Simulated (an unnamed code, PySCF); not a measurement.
CH$_{2}$BNO$_{3}$ (SMILES O=C=NB(O)O), singlet, geometry from GFN2-xTB, with bond 4-3 at 2.4 times its length. Base run: CASSCF(2,2)/6-31G (PySCF).

Input for PySCF:
```python
from pyscf import gto, scf, mcscf
import numpy

mol = gto.Mole()
mol.atom = '''
    B     0.88220237    0.46070723    0.14584955
    N    -0.26367344   -0.42372177    0.10089282
    C    -1.35831183   -0.78155806   -0.18808291
    O    -3.87340381   -1.80735920   -0.74918916
    O     0.87091585    1.65742213   -0.46350945
    H     0.07543134    1.90567153   -0.93027289
    O     1.98108421    0.07970981    0.80986509
    H     1.94327600   -0.77906088    1.22744523
'''
mol.basis = '6-31g'
mol.verbose = 4
mol.build()

mf = scf.RHF(mol)
mf.kernel()
mc = mcscf.CASSCF(mf, 2, 2)
mc.fix_spin_(ss=0.0)
mc.kernel()
occ = numpy.linalg.eigvalsh(mc.fcisolver.make_rdm1(mc.ci, mc.ncas, mc.nelecas))[::-1]
ss = mc.fcisolver.spin_square(mc.ci, mc.ncas, mc.nelecas)[0]
print('natural occupations', occ.round(4), ' <S^2>', round(ss, 4))
```

Programs used: unnamed code, PySCF; a row that names a program was run with it.

Variants of this job, named by their change:

| change | ΔE vs base (kcal/mol) | natural occupations | <S^2> of the state | outcome |
|---|---|---|---|---|
| base | 0.000 | 1.95 0.05 | 0.00 | converged |
| active space = 4 electrons, 6 orbitals | -34.31 | 1.94 1.94 0.06 0.05 0.00 0.00 | 0.00 | converged |
| orbitals = fixed (CASCI); correction = SC-NEVPT2 | -327.8 | 2.00 0.00 | 0.00 | converged |
| state_average = 2 states | [?] | - | - | converged |
| orbitals = fixed (CASCI) | [?] | 2.00 0.00 | 0.00 | converged |
| code = unnamed; correction = SC-NEVPT2, all electrons | -333.2 | - | - | converged |
| fix_spin_ = off | 0.000 | 1.95 0.05 | 0.00 | converged |
| active space = 2 electrons, 4 orbitals | -1.40 | 1.95 0.05 0.00 0.00 | 0.00 | converged |
| correction = SC-NEVPT2 | [?] | 1.95 0.05 | 0.00 | converged |
| active space = 10 electrons, 9 orbitals | - | - | - | not converged |
| conv_tol = 1e-5 | 0.000 | 1.95 0.05 | 0.00 | converged |

Question: Fill in the missing entries.

Answer: 
- state_average = 2 states, ΔE vs base (kcal/mol): 30.05
- orbitals = fixed (CASCI), ΔE vs base (kcal/mol): 14.82
- correction = SC-NEVPT2, ΔE vs base (kcal/mol): -329.1

Active orbitals are taken around the Fermi level unless the row says otherwise; CASSCF can end in different local minima, and two programs can end on different orbitals. State-averaged rows give the lowest state.

The unnamed code warned in this series: other orbitals give a lower active-space energy.
